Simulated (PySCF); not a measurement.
Two-component Hartree-Fock for Sg⁹⁴⁺ (seaborgium, charge +94)

Start: [Ne] 3s2. Calculated with PySCF 2.14 in an even-tempered Gaussian basis (16 s from 16 bohr⁻², ratio 2.6; 15 p from 21 bohr⁻², ratio 2.6; 6 d from 21 bohr⁻², ratio 2.8; 4 f from 280 bohr⁻², ratio 2.8): generalised Hartree-Fock with the X2C-1e Hamiltonian and a Gaussian nucleus; spin-orbit coupling (SO) screened by Boettger's factors.

```json
{"spinor shell": "1s1/2", "electrons": "2", "ε, screened SO (eV)": "-176349.7", "weight of nominal j (screened SO)": "1.000", "rms radius, screened SO (bohr)": "0.0120"}
{"spinor shell": "2s1/2", "electrons": "2", "ε, screened SO (eV)": "-43025.7", "weight of nominal j (screened SO)": "1.000", "rms radius, screened SO (bohr)": "0.0485"}
{"spinor shell": "2p1/2", "electrons": "2", "ε, screened SO (eV)": "-42122.5", "weight of nominal j (screened SO)": "1.000", "rms radius, screened SO (bohr)": "0.0399"}
{"spinor shell": "2p3/2", "electrons": "4", "ε, screened SO (eV)": "-33978.6", "weight of nominal j (screened SO)": "1.000", "rms radius, screened SO (bohr)": "0.0510"}
{"spinor shell": "3s1/2", "electrons": "2", "ε, screened SO (eV)": "-17335.8", "weight of nominal j (screened SO)": "1.000", "rms radius, screened SO (bohr)": "0.119"}
```

| quantity | screened SO |
| --- | --- |
| E (hartree) | -26852.75041 |
| M_J | 0 |
| ⟨J²⟩ | 0.000 |
| ⟨L²⟩ | 0.202 |
| ⟨S²⟩ | 0.202 |

Breit and QED terms are absent; they matter most for the inner s and p1/2 levels.

Densities and radii are taken from the X2C orbitals without a picture-change correction, which distorts them close to the nucleus.
